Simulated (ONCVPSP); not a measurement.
# How hard is this lanthanum (La) ONCV potential?

```json
{"Element": "La", "Generator": "ONCVPSP 4.0.1", "Type": "optimised norm-conserving Vanderbilt (ONCV)", "Functional": "LDA (Perdew-Wang 92)", "Relativity": "non-relativistic", "Frozen core": "[Kr] 4d10", "Valence charge": "11", "Reference configuration": "5s2 5p6 5d1 6s1 (charge +1)", "Partial waves": "5s+6s: rc 3.05 bohr, ncon 3, nbas 6, qcut 4.1 1/bohr, 3 projectors, debl 1.9 Ha; 5p: rc 2.35 bohr, ncon 3, nbas 7, qcut 5.7 1/bohr, 2 projectors, debl 2.8 Ha; 5d: rc 2.35 bohr, ncon 5, nbas 9, qcut 6.4 1/bohr, local; f scattering state at 0.07 Ha: rc 2.80 bohr, ncon 4, nbas 7, qcut 4.5 1/bohr, 1 projector", "Local potential": "the d channel", "Core correction": "Teter function, fcfact 5.5, rcfact 1.55"}
```

In the f channel the program set the typed energies aside and used -0.509 Ha.

Question: For each optimised wave give the share of its norm inside rc, the residual kinetic energy above qcut (Ha) and the cutoffs (Ha) for errors of 10, 1, 0.1 and 0.01 mHa per electron.

Answer:

```
         wave  norm inside rc  residual KE  10 mHa  1 mHa  0.1 mHa  0.01 mHa
           5s           0.986      8.2e-07     1.8    3.6      5.8       7.0
           6s           0.184      1.7e-06     1.7    4.6      6.3       7.5
s projector 3           0.161      1.4e-04     5.1    6.8      9.8      19.1
           5p           0.821      6.8e-07     4.1    9.8     12.4      14.1
p projector 2           0.167      2.3e-05     7.7   11.1     14.2      25.5
           5d           0.434      1.9e-07     4.4    6.0     12.6      16.1
f projector 1           0.984      2.4e-02    14.4   25.5     33.9      53.2
```

The occupied waves need 9.8 Ha and 13 Ha for 1 and 0.1 mHa. The cutoffs count occupied waves only; projector 1 of the f channel, the hardest unoccupied one, needs 26 Ha at the loose tolerance.

Run time: the ONCVPSP run behind this took 3.4 s of wall time on one thread (processor not recorded).
